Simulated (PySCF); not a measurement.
# EPR parameters of C5H2ClO2

Species: C5H2ClO2 (doublet state).
Structure used (GFN2-xTB), in Å, numbered top down from 1:
```
atom  x, y, z in Å
C1     1.7748    0.1062   -0.1757
C2     0.4409   -0.0027   -0.0275
C3    -0.6669    0.9025    0.0042
Cl4   -0.7629    2.5585   -0.1788
C5    -1.6694   -0.1485    0.1818
O6    -2.8620   -0.1922    0.3260
C7    -0.5046   -1.1616    0.1367
O8    -0.3870   -2.3470    0.1941
H9     2.2468    1.0582   -0.3513
H10    2.3994   -0.7686   -0.1320
```

The hyperfine couplings belong to this conformer and change with its torsions.

As a line formula: `[CH2]c1c(Cl)c(=O)c1=O` [radical].

Level of theory: UKS B3LYP, pcH-1 on C Cl H O, non-relativistic, mean-field spin-orbit, GIAO (PySCF 2.14.0). Geometry: GFN2-xTB; no solvent, vibrations or thermal averaging. Couplings are sensitive to structure, and on GFN2-xTB geometries they can be far from those on DFT ones. Stability of the SCF solution: not tested. ⟨S²⟩ is 0.776 where a pure state has 0.75.

| Quantity | Value |
| --- | --- |
| g1, g2, g3 | 2.00192, 2.00546, 2.00894 |
| g_iso | 2.00544 |
| Form of g | rhombic: the two nearest values differ by 50 % of g3 − g1 |
| ⟨S²⟩ | 0.7765 (exact 0.7500) |
| Total energy | -802.30212 Eh |

Isotropic coupling and dipolar principal values T1 to T3, in G (MHz turned into gauss with g_iso; 10 G = 1 mT):

| atom | isotope | a_iso | of which spin–orbit | T1 | T2 | T3 | Mulliken spin population |
| --- | --- | --- | --- | --- | --- | --- | --- |
| C1 | 13C | 16.2 | 0.0 | -16.2 | -15.8 | 32.0 | 0.60 |
| C2 | 13C | -14.4 | 0.0 | -7.9 | 2.5 | 5.3 | -0.20 |
| C3 | 13C | 18.1 | 0.1 | -13.6 | -12.8 | 26.4 | 0.43 |
| Cl4 | 35Cl | 1.4 | 0.0 | -6.5 | -4.8 | 11.3 | 0.07 |
| C5 | 13C | -8.2 | 0.0 | -2.6 | 0.1 | 2.5 | -0.06 |
| O6 | 17O | -4.8 | -0.1 | -22.6 | 11.2 | 11.4 | 0.20 |
| C7 | 13C | 0.5 | 0.0 | -0.4 | -0.1 | 0.5 | 0.02 |
| O8 | 17O | 0.4 | 0.0 | -1.0 | -0.7 | 1.7 | -0.01 |
| H9 | 1H | -12.9 | 0.0 | -7.0 | -0.6 | 7.6 | -0.03 |
| H10 | 1H | -13.3 | 0.0 | -7.7 | -0.4 | 8.1 | -0.03 |

The largest Mulliken spin populations are on C1 (+0.60), C3 (+0.43), O6 (+0.20) and C2 (-0.20). Three atoms exceed +0.15. The angles at C1 add up to 360.0°, so it is planar.

Axes: g1 is normal to the molecular plane and g2 points within 13° of the C1–H10 bond.

Under fast tumbling the dipolar parts average out, and these isotropic splittings remain: 1 × 1H (H10, I = 1/2, 2 lines) with 1.33 mT, 1 × 1H (H9, I = 1/2, 2 lines) with 1.29 mT and 1 × 35Cl (Cl4, I = 3/2, 4 lines) with 0.14 mT.

H9 and H10 aren't averaged: C1 is flat or nearly so (angle sum 360°), and its turn about the short C1–C2 bond (1.35 Å) is taken as slow.

Main isotope only: 35Cl (natural samples also hold 24 % 37Cl, magnetic too, which adds its own pattern).

The 17O coupling of O6 (-13.6 MHz) shows only in satellite lines or after enrichment, since that isotope makes up about 0.038 % of natural oxygen.

The 13C coupling of C3 (50.8 MHz) shows only in satellite lines or after enrichment, since that isotope makes up about 1.07 % of natural carbon.

Examples of negative spin density at the nucleus (bohr⁻³): C2 (-0.0360), C5 (-0.0206) and H10 (-0.0084).

The run took 38 s of wall time (grids of density and orbitals included) on one thread of an Intel Xeon 6975P-C (shared host), and the process peaked at 0.89 GiB of memory.
